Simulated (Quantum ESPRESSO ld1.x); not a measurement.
Species: U4+. Configuration: [Rn] 5f2. Calculated with ld1.x of Quantum ESPRESSO 7.5: Dirac Kohn-Sham, PBEsol, spin-unpolarised, spherical densities, point nucleus; open shells are shared between the two j in proportion to 2j + 1.

Radial electron density D(r) = 4 pi r^2 rho(r):

| r (bohr) | D(r) (e/bohr) |
|---|---|
| 0.001002 | 23.35 |
| 0.001358 | 34.28 |
| 0.001826 | 48.72 |
| 0.002474 | 67.76 |
| 0.003353 | 90.35 |
| 0.004545 | 113.9 |
| 0.006159 | 133.3 |
| 0.008348 | 142.6 |
| 0.01122 | 138.7 |
| 0.01521 | 127.9 |
| 0.02061 | 127.2 |
| 0.02794 | 149.2 |
| 0.03786 | 175.5 |
| 0.05131 | 169.4 |
| 0.06899 | 145.2 |
| 0.0935 | 157.4 |
| 0.1267 | 170.3 |
| 0.1717 | 123.2 |
| 0.2328 | 110.6 |
| 0.3154 | 121.6 |
| 0.4275 | 71.97 |
| 0.5748 | 42.03 |
| 0.779 | 33.46 |
| 1.056 | 18.51 |
| 1.431 | 10.79 |
| 1.939 | 5.365 |
| 2.628 | 1.243 |
| 3.533 | 0.1123 |
| 4.788 | 0.002682 |

D(r) has 4 maxima, at r = 0.00883, 0.0420, 0.118, 0.291 bohr, and minima at 0.0180, 0.0741, 0.208 bohr, inside which lie 2.06, 10.89, 30.10 electrons.

Timing: the calculation behind this needed 1.1 s (wall time) on one thread (processor not recorded).
